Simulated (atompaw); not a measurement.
Building the PAW (atompaw) potential for Mo (Z = 42) (PBE, scalar-relativistic).

Input for atompaw 4.2.0.5:

```
Mo 42
GGA-PBE scalarrelativistic loggrid 1500 logderivrange -3 5 201
5 5 4 0 0 0
5 0 0.5
5 1 0
4 2 5
0 0 0
c
c
c
c
v
c
c
c
v
c
v
2
3.00 2.75 2.30 2.30
y
3.4
n
y
1.5
n
y
-0.05
n
custom rrkj gramschmidtortho sinc
3 0 troulliermartins
3.00
3.00
2.95
3.00
2.65
2.65
PWSCFOUT
UPFDX 0.0125d0 UPFXMIN -7.d0 UPFZMESH 42.d0
END
```

Command:

```bash
atompaw < Mo.input > Mo.log
```

Output (summary file):

```
Completed calculations for Mo (AE)

 Exchange-correlation type: GGA, Perdew-Burke-Ernzerhof

 Radial integration grid is logarithmic
 r0 =   2.0453037E-04 h =   8.5902757E-03   n =      1500 rmax =   8.0000000E+01

 Scalar relativistic calculation

 AEatom converged in  35 iterations
   nz     =  42.00
   delta  =       7.529400698617E-17

 All Electron Orbital energies:
  n  l      occupancy      energy
  1  0      2.0000000E+00 -1.4571770E+03
  2  0      2.0000000E+00 -2.0600165E+02
  3  0      2.0000000E+00 -3.5258071E+01
  4  0      2.0000000E+00 -4.9658525E+00
  5  0      5.0000000E-01 -5.0413361E-01
  2  1      6.0000000E+00 -1.8418287E+02
  3  1      6.0000000E+00 -2.8107460E+01
  4  1      6.0000000E+00 -3.0665475E+00
  5  1      0.0000000E+00 -2.4674246E-01
  3  2      1.0000000E+01 -1.6474884E+01
  4  2      5.0000000E+00 -5.1003405E-01

 Total energy
   Total                    :    -8097.03834625570289

 ---
 Completed calculations for Mo (SC)

 Exchange-correlation type: GGA, Perdew-Burke-Ernzerhof

 Radial integration grid is logarithmic
 r0 =   2.0453037E-04 h =   8.5902757E-03   n =      1500 rmax =   8.0000000E+01

 Scalar relativistic calculation

 SCatom converged in   1 iterations
   nz     =  42.00
   delta  =       6.361782347211E-17

 Valence Electron Orbital energies:
  n  l      occupancy      energy
   5  0      5.0000000E-01 -5.0413361E-01
   5  1      0.0000000E+00 -2.4674246E-01
   4  2      5.0000000E+00 -5.1003405E-01

 Total energy
   Total                    :    -8097.03834625577019
   Valence                  :     -256.01803545914629

 PAW parameters:
       lmax =            2
         rc =    3.0055958373128777
        irc =         1118
   rc_shape =    2.7581687669527364
    rc_vloc =    2.3028708034277985
    rc_core =    2.3028708034277985
   Vloc: Norm-conserving Troullier-Martins with l= 3;e=   0.0000E+00
   Projector type: RRKJ pseudization + Gram-Schmidt ortho.
   Sinc^2 compensation charge shape zeroed at   2.7582E+00

 Number of basis functions     6
 No.   n  nodes  l      Energy         Cp coeff         Occ
  1    5    4    0   -0.5041336E+00  0.1000000E+01  0.5000000E+00
  2  999    5    0    0.3400000E+01  0.5491736E+00  0.0000000E+00
  3    5    3    1   -0.2467425E+00  0.1000000E+01  0.0000000E+00
  4  999    4    1    0.1500000E+01  0.6790575E-01  0.0000000E+00
  5    4    1    2   -0.5100341E+00  0.1000000E+01  0.5000000E+01
  6  999    2    2   -0.5000000E-01  0.2297970E+01  0.0000000E+00

 Eigenvalues of overlap operator (in the basis of projectors):
    1        1.01257975E-01
    2        1.01663489E+00
    3        3.79534255E+00
    4        7.62342153E+00
    5        1.08943238E+01
    6        6.94445967E+02

 Orbital leakage outside PAW augmentation regions
   orb  is_core?  %out_of_sphere
   1 0    T           0.00
   2 0    T           0.00
   3 0    T           0.00
   4 0    T           0.04
   5 0    F          58.80
   2 1    T           0.00
   3 1    T           0.00
   4 1    T           0.29
   5 1    F          83.33
   3 2    T           0.00
   4 2    F          12.58

 Summary of PAW energies
   Total valence energy     :   -256.01803775344462
   Smooth energy            :      4.16079918499276
   One center               :   -260.17883693843737
   Smooth kinetic           :      7.82012122551924
   Vloc energy              :     -2.62736939787823
   Smooth exch-corr         :     -4.13881281848715
   One-center xc            :   -242.64848017614452
```

Note: ghost states, extra bound levels that the all-electron valence spectrum of the same l lacks: s at -118.1 eV, d at -13.4 eV, p at -13.3 eV. A true bound ghost makes a file unfit for plane-wave use.

The run took about 7.9 s on one core of a shared server CPU.
